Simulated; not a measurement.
Task: Isoelectronic series with 82 electrons, all held in the configuration [Hg] 6p2, which need not be the ground one along the series. All-electron calculation, scalar-relativistic Kohn-Sham, PBEsol, spin-polarised, spherical densities, point nucleus; open shells are filled with parallel spins first (spin-orbit coupling, left out, can overturn this in heavy ions). Program: a radial shooting solver on a logarithmic mesh with Libxc functionals. Total energies (hartree) and mean radii <r> (bohr) (* marks an orbital that is empty in some or all of the ions):

ion    E (hartree)  6p down*   6p up  6s down   6s up  5d down
Pb     -20876.3431     3.355   3.309    2.289   2.323    1.300
U10+   -27948.9333     1.516   1.516    1.328   1.334   0.8571
Bk15+  -32005.9497     1.266   1.267    1.124   1.128   0.7456
No20+  -36448.9620     1.096   1.096   0.9770  0.9801   0.6624
Bh25+  -41319.8878    0.9694  0.9699   0.8632  0.8656   0.5972
Cn30+  -46677.5906    0.8706  0.8711   0.7711  0.7731   0.5443
Ts35+  -52609.9703    0.7907  0.7911   0.6937  0.6954   0.5003

Estimate the row of Fr5+.

Result: E (hartree) -24246.8446; 6p down* 1.947; 6p up 1.946; 6s down 1.644; 6s up 1.655; 5d down 1.020.

Timing: 8 timed runs behind this took 0.26 to 0.31 s of wall time each (median 0.28 s), on one thread (processor not recorded).
